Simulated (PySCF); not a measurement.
Mean polarisability (bohr³) of eight silicon and germanium compounds: PBE beside CAM-B3LYP, computed with PySCF for isolated molecules in the bases named; differences from unrounded values. The eight are the first of their class met in an unordered collection, after screening for sound electronic states; none was chosen by its value. Each molecule has one DFT geometry for both levels.

```tsv
molecule	basis	CAM-B3LYP	PBE	difference
CH8FNSi2, SMILES C[SiH2][Si@@H](N)F	def2-TZVP	72.4	76.5	4.2
ClF2H3SSi2, SMILES F[SiH](F)S[SiH2]Cl	def2-TZVP	77.1	81.3	4.2
C2H4ClNSi, SMILES C([SiH2]Cl)C#N	def2-TZVP	62.0	64.8	2.7
C₃H₄ClNSi, SMILES Cl[Si@@H]1C=CN=C1	def2-TZVP	72.0	75.5	3.5
C3H9ClOSi, SMILES OCCC[SiH2]Cl	def2-TZVP	76.8	80.7	3.9
silylmethoxysilane (CH8OSi2), SMILES [SiH3]CO[SiH3]	def2-TZVP	68.5	72.5	4.0
C3H6Cl2Si, SMILES C/C=C/[SiH](Cl)Cl	def2-TZVP	85.2	89.4	4.2
[(Z)-prop-1-enyl]silane (C₃H₈Si), SMILES C/C=C\[SiH3]	def2-TZVP	64.4	67.0	2.6
```

PBE lies below CAM-B3LYP in 0 and above it in 8 of the eight; the mean signed difference is 3.7 and the largest 4.2 bohr³.
